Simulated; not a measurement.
Two members of one family (Same ligands, another metal), computed with an electronic-structure code in the gas phase; def2 core potentials for Hf, Zr, no spin–orbit coupling. Binding counts from free atoms in the multiplicity of their measured ground term, without zero-point energy. Names give formal oxidation states. A dash marks a value that wasn't run or was left out as unsound. The structures are stationary points that may keep the symmetry of their start.

First: HfCp2(CN)2 (singlet, charge 0, PBE-D4/def2-SVP geometry).

Cartesian coordinates in Å:
```
Hf -0.1800 -0.2874 0.2303
C 1.4416 1.6199 0.3956
C 2.0150 0.5461 1.1357
C 1.1864 0.3058 2.2771
C 0.1016 1.2267 2.2381
C 0.2475 2.0305 1.0647
H 1.8519 2.0618 -0.5211
H 2.9268 -0.0070 0.8795
H 1.3549 -0.4669 3.0372
H -0.7133 1.2977 2.9671
H -0.4294 2.8349 0.7495
C -0.5200 0.7007 -2.0342
C -1.7100 -0.0365 -1.7707
C -1.3657 -1.4210 -1.7057
C 0.0317 -1.5437 -1.9588
C 0.5622 -0.2327 -2.1456
H -0.4512 1.7885 -2.1592
H -2.7123 0.3816 -1.6183
H -2.0556 -2.2438 -1.4830
H 0.6015 -2.4801 -1.9824
H 1.6072 0.0121 -2.3735
C 0.6443 -2.2778 0.8290
N 1.0719 -3.3263 1.1593
C -2.2148 -0.2434 1.1550
N -3.2925 -0.2398 1.6342
```

```json
{"level": "PBE-D4/def2-SVP", "HOMO (eV)": "-6.75", "LUMO (eV)": "-3.53", "gap (eV)": "3.21", "vertical triplet (eV)": "–", "binding per atom (eV)": "5.44"}
{"level": "r2SCAN-D4/def2-TZVP", "HOMO (eV)": "-6.95", "LUMO (eV)": "-3.48", "gap (eV)": "3.47", "vertical triplet (eV)": "3.25", "binding per atom (eV)": "5.21"}
{"level": "r2SCANh-D4/def2-TZVP", "HOMO (eV)": "-7.33", "LUMO (eV)": "-3.18", "gap (eV)": "4.15", "vertical triplet (eV)": "–", "binding per atom (eV)": "5.17"}
{"level": "PBE0-D4/def2-SVP", "HOMO (eV)": "-7.82", "LUMO (eV)": "-2.77", "gap (eV)": "5.05", "vertical triplet (eV)": "–", "binding per atom (eV)": "5.31"}
{"level": "PBE0-D4/def2-TZVP", "HOMO (eV)": "-7.78", "LUMO (eV)": "-2.78", "gap (eV)": "5.00", "vertical triplet (eV)": "3.51", "binding per atom (eV)": "5.25"}
```

Metal–donor distances: 12 × C 2.24 to 2.54 Å.

Second: ZrCp2(CN)2 (singlet, charge 0, PBE-D4/def2-SVP geometry).

```
atom   x (Å)   y (Å)   z (Å)
 Zr1  -0.196  -0.316  -0.166
  C2  -0.450   1.409   1.630
  C3  -0.859   0.172   2.206
  C4  -2.053  -0.251   1.543
  C5  -2.380   0.723   0.558
  C6  -1.381   1.744   0.598
  H7   0.419   2.005   1.932
  H8  -0.348  -0.372   3.011
  H9  -2.606  -1.175   1.749
 H10  -3.237   0.689  -0.124
 H11  -1.348   2.634  -0.042
 C12   1.738   1.128  -0.767
 C13   1.416   0.425  -1.964
 C14   1.673  -0.961  -1.742
 C15   2.186  -1.115  -0.421
 C16   2.212   0.173   0.192
 H17   1.664   2.212  -0.618
 H18   1.016   0.863  -2.886
 H19   1.490  -1.771  -2.460
 H20   2.485  -2.059   0.047
 H21   2.566   0.394   1.206
 C22  -0.218  -2.425   0.593
 N23  -0.257  -3.542   0.976
 C24  -1.441  -0.283  -2.032
 N25  -2.091  -0.301  -3.017
```

Estimate the same table for the second.


```
               level  HOMO (eV)  LUMO (eV)  gap (eV)  vertical triplet (eV)  binding per atom (eV)
     PBE-D4/def2-SVP      -6.77      -3.67      3.10                      –                      –
 r2SCAN-D4/def2-TZVP      -6.99      -3.67      3.32                   3.10                      –
r2SCANh-D4/def2-TZVP      -7.38      -3.37      4.01                      –                      –
    PBE0-D4/def2-SVP      -7.85      -2.91      4.94                      –                   5.32
   PBE0-D4/def2-TZVP      -7.83      -2.95      4.87                   3.33                   5.25
```

Metal–donor distances: 12 × C 2.24 to 2.53 Å.

Wall times with 25 atoms in the input: PBE-D4/def2-SVP single point (2 runs), 2.6 to 6 s each; PBE0-D4/def2-SVP single point (2 runs), 2.3 to 7.5 s each; r2SCANh-D4/def2-TZVP single point (2 runs), 4.2 to 7.5 s each; PBE0-D4/def2-TZVP single point (8 runs), 2.6 to 13 s each; r2SCAN-D4/def2-TZVP single point (4 runs), 4.3 to 14 s each; PBE-D4/def2-SVP relaxation (2 runs), 13 to 19 s each. They ran on one NVIDIA H100 GPU, with 2 threads of AMD EPYC 7R13. Launch command of the longest: `dft run in.yaml --threads 2 --pin off --events-out ev --progress --plain --max-ram 32768MiB --backend cuda --devices 0, --max-vram 18GiB`. Each time covers all that its run computed. The hosts and some GPUs were shared with other jobs. The program was a development build.
